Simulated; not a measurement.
A set of 12 reactions (ligand exchange), with CCSD(T)/CBS values in kJ/mol:

```
                                                                                   reaction      ΔE
                        `[CH3][AlH][O][SiH3]` + `O[SiH3]` → `[SiH3][O][AlH][O][SiH3]` + CH₄  -171.2
                        `C[Se][InH][Cl]` + `[SiH3][SeH]` → `C[Se][Se][SiH3]` + `[Cl][InH2]`    99.1
                              `[NH2][SnH]([OH])[F]` + `CNC` → `C[N](C)[SnH]([OH])[F]` + NH₃     1.2
`[SiH3][O][Ge][O][SiH3]` + `[OH][AlH][CH2]F` → `F[CH2][AlH][O][SiH3]` + `[OH][Ge][O][SiH3]`    -8.4
                                    `[CH3][AlH][S]CF` + `C#CO` → `C#C[O][AlH][CH3]` + `FCS`   -46.0
      `F[Si]1([SiH3])CS1` + `[OH][In]([SH])[Br]` → `[SiH3][O][In]([SH])[Br]` + `F[SiH]1CS1`   -95.5
                                            `C=C[Si](N)(O)O` + H₂S → `C=C[Si](O)(O)S` + NH₃     0.5
                                       `CO[SiH2]N` + `N[SiH2]S` → `N[SiH2]S[SiH2]N` + CH₃OH    28.5
                          `O=C([SiH3])[SiH](O)Cl` + `O=CO` → `O=CO[SiH3]` + `O=C[SiH](O)Cl`   -95.9
                   `[SiH3][O][Ge][O][SiH3]` + `N=CO` → `O/C=N/[SiH3]` + `[OH][Ge][O][SiH3]`    51.5
                `[SiH3]B1B[SiH2]1` + `O[Si]1(Cl)CO1` → `[SiH3]O[Si]1(Cl)CO1` + `B1B[SiH2]1`   -81.4
                `[SiH3][CH2][SbH2]` + `OB(O)O[SiH3]` → `OB(O[SiH3])O[SiH3]` + `[CH3][SbH2]`   -69.6
```

Isolated molecules relaxed with PBE0-D4/def2-TZVP; ΔE leaves out vibrations. CCSD(T)/CBS is the MP2 limit (def2-TZVPP, def2-QZVPP) plus CCSD(T) − MP2 in def2-TZVPP, frozen cores. This one scheme is used for every species. DFT in def2-TZVPP. Elements past krypton have def2 core potentials. For Br, Ge, In, Sb, Se, Sn outer-core shells are correlated without core-valence functions, which leaves a few kJ/mol of doubt a bond. Scalar relativity is left out up to krypton. One conformer a species, not always the lowest.

Task: Give the mean, mean absolute and largest difference (level minus CCSD(T)/CBS, kJ/mol) for: r2SCAN-D4, PBE0-D4, ωB97X-V, B2PLYP, PBE, r2SCAN, PBE0, HF/def2-TZVPP, MP2/def2-TZVPP, SCS-MP2/def2-TZVPP, CCSD/def2-TZVPP, HF/def2-QZVPP, MP2/def2-QZVPP, SCS-MP2/def2-QZVPP. (Estimate.)

Result: Computed: 
```json
{"level": "r2SCAN-D4", "mean": "0.6", "mean absolute": "4.3", "largest": "11.0"}
{"level": "PBE0-D4", "mean": "3.3", "mean absolute": "9.0", "largest": "21.4"}
{"level": "ωB97X-V", "mean": "0.2", "mean absolute": "3.0", "largest": "-7.6"}
{"level": "B2PLYP", "mean": "-0.9", "mean absolute": "4.2", "largest": "8.8"}
{"level": "PBE", "mean": "5.8", "mean absolute": "12.9", "largest": "32.1"}
{"level": "r2SCAN", "mean": "0.8", "mean absolute": "4.3", "largest": "10.8"}
{"level": "PBE0", "mean": "4.0", "mean absolute": "8.8", "largest": "20.5"}
{"level": "HF/def2-TZVPP", "mean": "-5.0", "mean absolute": "16.1", "largest": "-28.4"}
{"level": "MP2/def2-TZVPP", "mean": "-1.4", "mean absolute": "2.2", "largest": "-6.2"}
{"level": "SCS-MP2/def2-TZVPP", "mean": "-2.5", "mean absolute": "4.5", "largest": "-11.3"}
{"level": "CCSD/def2-TZVPP", "mean": "-0.2", "mean absolute": "3.6", "largest": "6.6"}
{"level": "HF/def2-QZVPP", "mean": "-5.9", "mean absolute": "17.3", "largest": "-30.9"}
{"level": "MP2/def2-QZVPP", "mean": "-1.9", "mean absolute": "2.3", "largest": "-6.7"}
{"level": "SCS-MP2/def2-QZVPP", "mean": "-2.9", "mean absolute": "4.4", "largest": "-11.8"}
```

The largest T1 diagnostic in the set is 0.016, for `O=CO` (customary mark 0.02).

CCSD(T)/CBS is a level of theory with its own doubt, and the functionals carry their triple-zeta basis error, so these figures describe this set and don't rank the functionals.

Wall-clock times of runs on species here (3 to 14 atoms): PBE0-D4/def2-TZVPP single point (45 runs), 0.25 to 8.5 s each on 2 to 4 threads, plus one NVIDIA H100 GPU for 6 of the runs; r2SCAN-D4/def2-TZVPP single point (45 runs), 0.45 to 13 s each on 2 to 4 threads, plus one NVIDIA H100 GPU for 6 of the runs; MP2/def2-QZVPP single point (35 runs), 3.2 to 47 s each on 2 to 4 threads, plus one NVIDIA H100 GPU for 7 of the runs; CCSD(T)/def2-QZVPP single point (10 runs), 4.8 s to 9.2 min each on 2 to 4 threads, plus one NVIDIA H100 GPU for 2 of the runs; PBE0-D4/def2-TZVP relaxation (45 runs), 0.6 s to 3 min each on 2 to 4 threads, plus one NVIDIA H100 GPU for 9 of the runs; PBE0-D4/def2-TZVP vibrational analysis (34 runs), 1.7 s to 4.7 min each on 2 to 4 threads, plus one NVIDIA H100 GPU for one of the runs. They ran on various AMD EPYC, Arm Neoverse and Intel Xeon processors (where recorded). Some hosts and some GPUs were shared, so the times are rough. The program was a development build.
